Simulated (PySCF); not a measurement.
Calculated NMR parameters of O[SiH2]c1ccccn1

| Item | Value |
| --- | --- |
| Formula | C5H7NOSi |
| SMILES | O[SiH2]c1ccccn1 |
| InChI | InChI=1S/C5H7NOSi/c7-8-5-3-1-2-4-6-5/h1-4,7H,8H2 |
| Point group of the computed structure | Cs |
| Degrees of unsaturation | 4 |
| Carbon signals | 5 |
| Proton signals | 6 |

Molfile (atoms numbered from 1):
```
C5H7NOSi
     RDKit          3D

 15 15  0  0  0  0  0  0  0  0999 V2000
    2.9156    1.1171    0.3562 O   0  0  0  0  0  0  0  0  0  0  0  0
    2.3068   -0.3094   -0.1122 Si  0  0  0  0  0  4  0  0  0  0  0  0
    0.4213   -0.1542   -0.0023 C   0  0  0  0  0  0  0  0  0  0  0  0
   -0.4791   -1.1638   -0.3251 C   0  0  0  0  0  0  0  0  0  0  0  0
   -1.8375   -0.9300   -0.2028 C   0  0  0  0  0  0  0  0  0  0  0  0
   -2.2609    0.3136    0.2403 C   0  0  0  0  0  0  0  0  0  0  0  0
   -1.2948    1.2610    0.5402 C   0  0  0  0  0  0  0  0  0  0  0  0
    0.0014    1.0375    0.4244 N   0  0  0  0  0  0  0  0  0  0  0  0
    2.2837    1.7921    0.6074 H   0  0  0  0  0  0  0  0  0  0  0  0
    2.7063   -0.5743   -1.4943 H   0  0  0  0  0  0  0  0  0  0  0  0
    2.7756   -1.3550    0.7969 H   0  0  0  0  0  0  0  0  0  0  0  0
   -0.1071   -2.1177   -0.6671 H   0  0  0  0  0  0  0  0  0  0  0  0
   -2.5561   -1.7000   -0.4477 H   0  0  0  0  0  0  0  0  0  0  0  0
   -3.3098    0.5425    0.3496 H   0  0  0  0  0  0  0  0  0  0  0  0
   -1.5697    2.2485    0.8920 H   0  0  0  0  0  0  0  0  0  0  0  0
  1  2  1  0
  2  3  1  0
  3  4  2  0
  4  5  1  0
  5  6  2  0
  6  7  1  0
  7  8  2  0
  8  3  1  0
  1  9  1  0
  2 10  1  0
  2 11  1  0
  4 12  1  0
  5 13  1  0
  6 14  1  0
  7 15  1  0
M  END
```

- σ from GIAO-PBE0/pcSseg-1
- coordinates at the GFN2-xTB level
- program: PySCF 2.14
- non-relativistic Hamiltonian, no solvent, rapidly exchanging positions averaged, one conformer

References, each an isolated molecule treated in the same way: $^{1}$H (31.72 ppm) and $^{13}$C (186.93 ppm) and $^{29}$Si (349.16 ppm) vs TMS; $^{15}$N (267.73 ppm) against NH3; $^{17}$O (336.08 ppm) vs H2O.

| carbon | δC, type | δH (multiplicity) | HMBC from (2–3 bonds) | span of the C tensor (ppm) |
| --- | --- | --- | --- | --- |
| C3 | 168.6, C | – | H15, H13, H12, H10/H11 | 244 |
| C4 | 134.9, CH | 7.65 (d) | H13, H14, H10/H11 | 248 |
| C5 | 140.3, CH | 7.92 (m) | H15, H12, H14 | 253 |
| C6 | 128.8, CH | 7.43 (m) | H15, H13, H12 | 233 |
| C7 | 155.3, CH | 9.05 (d) | H13, H14 | 229 |

Other nuclei:
```tsv
atoms	nucleus	environment	δ (ppm)	σ (ppm)
H10/H11	$^{1}$H	hydrogen on a silicon bonded to C, O	5.45	26.27
H9	$^{1}$H	hydrogen on an oxygen bonded to Si	3.13	28.59
Si2	$^{29}$Si	silicon bonded to C, O, 2 H	-38.7	387.9
N8	$^{15}$N	pyridine-type ring nitrogen	365.1	-97.3
O1	$^{17}$O	oxygen bonded to Si, H	-4.0	340.1
```

- Carbon types of the structure: 1 × C, 4 × CH, leaving 3 H on heteroatoms.
- δC 168.6: substituted aromatic carbon next to a ring nitrogen.
- δC 155.3: aromatic CH next to a ring nitrogen; the adjacent pyridine-type nitrogen withdraws density from it.
- δC 140.3, 134.9, 128.8: aromatic CH.
- δH 9.05: hydrogen on an aromatic CH next to a ring nitrogen; ring current plus the neighbouring ring nitrogen.
- δH 7.92, 7.65, 7.43: hydrogen on an aromatic CH; the ring current deshields protons in the ring plane.

OH/NH shifts are gas-phase values; hydrogen bonding in solution moves them, usually downfield. Shifts are as computed. Against solution values, carbons near 30 ppm lie about +3 ppm off and those near 130 ppm about +5 ppm. Of 1309 compounds with measured shifts, 239 miss one by over three times the rms of a fit or turn the order of signals round; such compounds aren't used in these exercises. Experimental scales use liquid or dissolved standards, which lie at an offset from isolated NH3 (liquid NH3: subtract about 20 ppm) and H2O (liquid H2O: subtract about 36 ppm). Unscaled 15N shifts of sp2 nitrogen come out 20 to 40 ppm too high even then. No couplings were computed; multiplicities are counted from neighbouring protons, with m where these are inequivalent, close in shift, in a saturated or five-membered ring or joined by F or P, and br s for small geminal =CH2 splittings.

The PBE0/pcSseg-1 NMR shielding run behind this (15 atoms in its input) took 56 s (wall time) on one thread of Arm Neoverse N1, with a peak memory of 0.8 GiB. The host was shared, so the time is rough.
